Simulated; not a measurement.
`[F][AlH][CH2][SiH2]S` + H₂ → `[F][AlH][CH2][SiH3]` + H₂S  (hydrogenolysis of the Si–S bond)

Gas-phase electronic energies from the program, PBE0-D4/def2-TZVP geometries. CCSD(T)/CBS adds triple-zeta CCSD(T) − MP2 to the extrapolated MP2 energy (def2 sets, frozen cores). This one scheme is used for every species. One conformer a species, not always the lowest. Close contacts that the SMILES don't draw, and that count in the energies: S···Al 2.56 Å in `[F][AlH][CH2][SiH2]S`.

```
             level  ΔE (kcal/mol)
SCS-MP2/def2-TZVPP           16.6
     MP2/CBS(def2)           20.8
```

Problem. What does CCSD(T)/CBS give? (Best estimate.)

Solution. The calculation gave: +18.2 kcal/mol. The listed levels differ from it by -1.6, 2.6 kcal/mol.

Largest T1 diagnostic among the species: 0.012.

The D4 term adds +4.0 kcal/mol with B3LYP and +2.1 kcal/mol with PBE0; it sums over pairs of atoms, weighted by their polarisabilities, and B3LYP, whose exchange is more repulsive, gets the larger term. In def2-TZVPP, CCSD(T) changes the Hartree–Fock value by +8.4 kcal/mol (the triples alone add +1.9 kcal/mol) and MP2 changes it by +11.0 kcal/mol.

B3LYP here is the variant with VWN-RPA as its local correlation; programs differ in this.

CCSD(T)/CBS has its own doubt, a few kJ/mol and more with outer-core shells, so smaller differences from it don't rank the levels.

Wall times of runs on species here (2 to 11 atoms): PBE0-D4/def2-TZVPP single point (4 runs), 0.05 to 3.9 s each; CCSD(T)/def2-TZVPP single point (4 runs), 0.1 s to 1.7 min each. They ran on 2 to 4 threads of Arm Neoverse V1 or Intel Xeon Platinum 8488C (where recorded). Some hosts were shared, so the times are rough. The program was a development build.
